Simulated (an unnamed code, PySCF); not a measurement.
The unnamed-code input:
Unnamed-code input:
```yaml
crystal:
  periodic: [false, false, false]
  atoms:
    - {symbol: N, position_ang: [-0.00000000, -0.00000000, -0.69049269]}
    - {symbol: O, position_ang: [0.00000000, 0.00000000, 0.60418110]}
basis:
  gaussian:
    orbitals: STO-3G
hamiltonian:
  xc: b3lyp
total_charge: -1
accuracy: high
```

Q: Convert this to an input for PySCF.

A: This is not unique; one that fits is 
```python
from pyscf import gto, scf, dft

mol = gto.M(
    atom='''
N    -0.000000   -0.000000   -0.690493
O     0.000000    0.000000    0.604181
''',
    basis='sto-3g',
    charge=-1,
    spin=0,
    verbose=4,
)

mf = dft.RKS(mol)
mf.xc = 'b3lyp'
mf.grids.atom_grid = (99, 590)
mf.grids.prune = None
mf.kernel()
```

Both were run: the unnamed code gave -127.880801 Eh and PySCF -127.880801 Eh, 0.000 mEh apart.
